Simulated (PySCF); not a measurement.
**Checking a proposed structure**

A compound C6H11NSi2 gives the data below (simulated from a calculation) and was assigned the structure `[SiH3]N([SiH3])c1ccccc1`.

13C{1H} NMR (computed): δ 155.2 (CH), 135.8 (CH), 132.1 (C), 132.1 (CH), 129.6 (CH), 118.7 (CH).

1H NMR (400 MHz, computed): δ 6.96 (s, 1H), 6.80 (m, 1H), 6.63 (d, 1H), 6.57 (m, 1H), 6.32 (d, 1H), 4.97 (s, 6H).

[PySCF 2.14: PBE0/pcSseg-1 with gauge-including orbitals; structure optimised with GFN2-xTB; no relativistic terms; one computed conformer; no solvent model; averaged over atoms made equivalent by symmetry, fast rotation or ring inversion]

Shifts are taken against calculated references (same method and geometry level): 1H, 13C against TMS.

Q: Compare with the shifts computed for the proposed structure, pairing carbons in order of shift.

A: Numbering as in the mapped SMILES `[SiH3:1][N:2]([SiH3:3])[c:4]1[cH:5][cH:6][cH:7][cH:8][cH:9]1`; H(Xn) means a hydrogen on atom n.

```
atom  computed for proposal  given list  difference
  C4                  157.9       155.2        +2.7
  C6                  134.3       135.8        -1.5
  C8                  134.3       132.1        +2.2
  C7                  125.6       132.1        -6.5
  C5                  125.5       129.6        -4.1
  C9                  125.5       118.7        +6.8
```

The rms difference is 4.5 ppm and the largest +6.8 ppm at C9 (aromatic CH). The proposal also would give 4 carbon signals, not 6. The carbon types in order of shift don't match either: C, CH, CH, CH, CH, CH for the proposal against CH, CH, C, CH, CH, CH in the data. The proposal doesn't fit.

Q: Which isomer fits?

A: `[SiH3]N([SiH3])C=C1C=CC=C1`.

1. Carbon types of the structure: 1 × C, 5 × CH, leaving 6 H on heteroatoms.
2. δC 155.2: alkene carbon bearing nitrogen; an sp2 carbon further deshielded by the attached heteroatom.
3. δC 135.8, 132.1, 129.6, 118.7: alkene CH; the olefinic region.
4. δC 132.1: β carbon of an enol-ether or enamine type C=C.
5. δH 6.96: hydrogen on an alkene carbon bearing nitrogen; olefinic region.

Other isomers checked: [SiH3][SiH2]Nc1ccccc1 (rms 6.3 ppm).

This is the structure that produced the data.

Shifts are as computed. Against solution values, carbons near 30 ppm lie about +3 ppm off and those near 130 ppm about +5 ppm. Of 1211 compounds with measured shifts, 218 miss one by over three times the rms of a fit or turn the order of signals round; such compounds aren't used in these exercises. Multiplicities follow the n + 1 count of equivalent neighbours, as no J values were calculated; m marks all less simple cases, F and P coupling included.

Run times: 3 timed runs behind this (PBE0/pcSseg-1 NMR shielding; inputs of 20 atoms) needed 37 to 87 s of wall time each, on one thread (processor not recorded).
